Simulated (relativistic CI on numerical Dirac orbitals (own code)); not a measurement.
A reference radial Dirac CI calculation of Db²⁺ gave the lowest total energy -39591.21547 Ha in 13 SCF steps, from this input:

```
atom Db  Z=105  charge=2  electrons=103
nucleus A=268  rms_radius_fm=5.9599
hamiltonian dirac-coulomb  breit=on  qed=on  c_scale=1
orbitals kli  potential=per-configuration
slater_scale 1
correlation none
mixing on
grid step=0.0125 r_max=107.9
scf mixing=0.4 start=green max_iterations=150 tolerance=2e-08 node_fill=0.05
configurations
  [Rn] 5f14 6d2 7s
end
```

One setting was then changed, and the output read:

```
SCF 1: [Rn] 5f14 6d2 7s
 iter      energy (Ha)   residual   last orbital (Ha)
    1    -39631.908841   3.17e+00     -1.54263
    2    -39691.597708   1.30e+00     -0.99139
    3    -39696.344467   5.06e-01     -0.92018
    4    -39697.177132   2.21e-01     -0.92991
    5    -39697.288965   2.72e-02     -0.91995
    6    -39697.301398   4.33e-03     -0.92200
    7    -39697.302137   2.68e-03     -0.92278
    8    -39697.302998   9.44e-04     -0.92329
    9    -39697.302844   1.10e-04     -0.92321
   10    -39697.302822   6.00e-06     -0.92319
   11    -39697.302822   3.14e-07     -0.92320
   12    -39697.302822   3.27e-08     -0.92320
   13    -39697.302822   3.42e-09     -0.92320
orbital energies (Ha): 5f5/2 -1.7324  5f7/2 -1.6119  6s -3.8649  6p1/2 -2.8146  6p3/2 -1.9724  6d3/2 -0.8775  6d5/2 -0.8235  7s -0.9232
configuration averages (Ha): Dirac-Coulomb, Breit, QED
  6d2 7s                      -39697.302822   61.733896   44.443153
levels: no., configuration, term, J, E (cm-1), weight
   1 6d2 7s                 4F   3/2              0.0  0.90
   2 6d2 7s                 4F   5/2           2291.8  0.80
   3 6d2 7s                 4F   7/2           7452.2  0.96
   4 6d2 7s                 4P   1/2           8891.6  0.88
   5 6d2 7s                 4P   5/2          11225.7  0.42
   6 6d2 7s                 4F   9/2          11678.5  0.83
   7 6d2 7s                 4P   3/2          12081.5  0.92
   8 6d2 7s                 2F   5/2          15223.8  0.69
   9 6d2 7s                 2D   3/2          16799.5  0.67
  10 6d2 7s                 2G   7/2          17649.8  0.74
  11 6d2 7s                 2G   9/2          20638.0  0.83
  12 6d2 7s                 2P   1/2          21265.3  0.86
  13 6d2 7s                 2D   5/2          22262.8  0.58
  14 6d2 7s                 2F   7/2          24992.4  0.71
lowest total energy -39591.195930 Ha
end: converged
```

Q: Which setting was changed?
A. start potential
B. speed of light
C. SCF mixing
D. Slater scale

A: D. The Slater scale 0.6.
